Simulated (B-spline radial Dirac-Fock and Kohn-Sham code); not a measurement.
## Magnetic form factor of the 3d shell of U⁷²⁺

System: uranium as U⁷²⁺ in the configuration [Ar] 3d2.

The run's input, task.json:

```json
{"items": [{
  "Z": 92,
  "q": 72,
  "cfg": [[1, 0, 2], [2, 0, 2], [2, 1, 6], [3, 0, 2], [3, 1, 6], [3, 2, 2]],
  "A": 238,
  "rrms": 5.8571,
  "do": ["scatter"],
  "s": [0.0, 0.05, 0.1, 0.15, 0.2, 0.25, 0.3, 0.35, 0.4, 0.45, 0.5, 0.6, 0.7, 0.8, 0.9, 1.0, 1.1, 1.2, 1.4, 1.6, 1.8, 2.0, 2.5, 3.0, 3.5, 4.0, 5.0, 6.0],
  "pz": [0, 0.1, 0.2, 0.3, 0.4, 0.5, 0.6, 0.8, 1.0, 1.2, 1.4, 1.6, 1.8, 2.0, 2.5, 3.0, 4.0, 5.0, 7.0, 10.0, 15.0, 20.0, 30.0, 40.0, 60.0, 100.0],
  "hv_scatter": [1000, 2000, 5000, 20000, 30000, 100000, 500000, 1000000]
}]}
```

Launch: `python xray_run.py task.json out`

These are calculated numbers from a B-spline atomic structure program; the model is configuration-average Dirac-Fock orbitals. ⟨j_K⟩ is the integral of the 3d radial density with the spherical Bessel function j_K(4πsr), s = sin θ/λ.

```
s (Å⁻¹)    ⟨j0⟩    ⟨j2⟩    ⟨j4⟩
      0  1.0000  0.0000  0.0000
   0.05  0.9997  0.0001  0.0000
    0.1  0.9986  0.0006  0.0000
   0.15  0.9969  0.0012  0.0000
    0.2  0.9945  0.0022  0.0000
   0.25  0.9914  0.0034  0.0000
    0.3  0.9876  0.0049  0.0000
   0.35  0.9832  0.0067  0.0000
    0.4  0.9781  0.0087  0.0000
   0.45  0.9724  0.0110  0.0000
    0.5  0.9660  0.0135  0.0001
    0.6  0.9515  0.0192  0.0002
    0.7  0.9345  0.0258  0.0003
    0.8  0.9153  0.0332  0.0005
    0.9  0.8941  0.0414  0.0007
      1  0.8709  0.0501  0.0011
    1.1  0.8459  0.0594  0.0016
    1.2  0.8194  0.0692  0.0022
    1.4  0.7624  0.0896  0.0039
    1.6  0.7015  0.1105  0.0063
```

Radial moments of the shell: ⟨r²⟩ = 0.01876, ⟨r⁴⟩ = 0.0005854, ⟨r⁶⟩ = 2.740e-05 in powers of bohr.
